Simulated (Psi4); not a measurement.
Two rigid molecules brought together: C3H9Al ··· F2 (SMILES [CH3][Al]([CH3])[CH3] and FF). Monomers: optimised at B3LYP-D3(BJ) (def2-SVP and def2-TZVP), held rigid. Orientation: lowest of the rigid-body minima from ten starts at GFN2-xTB (searched outside a hard wall at short contacts). R is the distance of the centres of mass, along which the second monomer moves. The shortest distances reach bonding range, where SAPT0 and rigid monomers are unreliable. The table gives interaction energies.

```json
[
 {"R / Å": "2.13", "A": "38.58", "B": "23.39", "C": "16.52"},
 {"R / Å": "2.27", "A": "22.17", "B": "10.97", "C": "5.07"},
 {"R / Å": "2.54", "A": "7.65", "B": "2.58", "C": "-1.78"},
 {"R / Å": "2.70", "A": "3.90", "B": "1.22", "C": "-2.39"},
 {"R / Å": "2.94", "A": "1.13", "B": "0.58", "C": "-2.09"},
 {"R / Å": "3.09", "A": "0.31", "B": "0.45", "C": "-1.73"},
 {"R / Å": "3.43", "A": "-0.40", "B": "0.26", "C": "-1.04"},
 {"R / Å": "3.68", "A": "-0.47", "B": "0.14", "C": "-0.71"},
 {"R / Å": "4.19", "A": "-0.33", "B": "-0.03", "C": "-0.33"},
 {"R / Å": "4.93", "A": "-0.14", "B": "-0.05", "C": "-0.10"},
 {"R / Å": "5.88", "A": "-0.04", "B": "-0.01", "C": "-0.01"},
 {"R / Å": "7.20", "A": "-0.01", "B": "0.01", "C": "0.01"}
]
```

Energies in kcal/mol.

Question: Match the curves with the methods PBE/def2-TZVP, counterpoise-corrected (Psi4 1.11); Psi4 1.11 with DF-SCS-MP2/aug-cc-pVDZ, frozen core, counterpoise-corrected; revPBE/def2-TZVP, counterpoise-corrected in Psi4.

Answer: A is SCS-MP2/aug-cc-pVDZ; B is revPBE/def2-TZVP; C is PBE/def2-TZVP.
